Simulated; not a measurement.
Task: These are the eigenvalues of the occupied orbitals of an atom or ion with whole-number occupations (Ry). Method: scalar-relativistic Kohn-Sham, PBE, spin-unpolarised, spherical densities, finite nucleus; Fermi nuclear charge, rms radius of each element as measured or else 0.836 A^(1/3) + 0.57 fm; computed with a radial shooting solver on a logarithmic mesh with Libxc functionals.

1s: -13779.86
2s: -2792.318
2p: -2112.105
3s: -746.1694
3p: -564.4451
3d: -451.8298
4s: -211.7060
4p: -152.8838
4d: -110.0232
4f: -69.92246
5s: -54.17145
5p: -34.67121
5d: -19.15622
6s: -9.55970
5f: -4.95281
6p: -4.42509
7s: -0.79467
6d: -0.71560
7p: -0.15104

Which element is it, and in what charge state? The configuration may be excited.

Result: Z = 111, roentgenium, charge 0: Rg in [Rn] 5f14 6d9 7s1 7p1. The list shows which subshells hold electrons but not how many an open one holds; the 1s level, -6889.9 hartree, gives Z - s = 117.4 by -(Z - s)^2/2, which with screening and relativity narrows Z to a few neighbours, and the depths of the outer levels then fix element, charge and occupations together.

Cost: the run behind this took 0.15 s of wall time on one thread (processor not recorded).
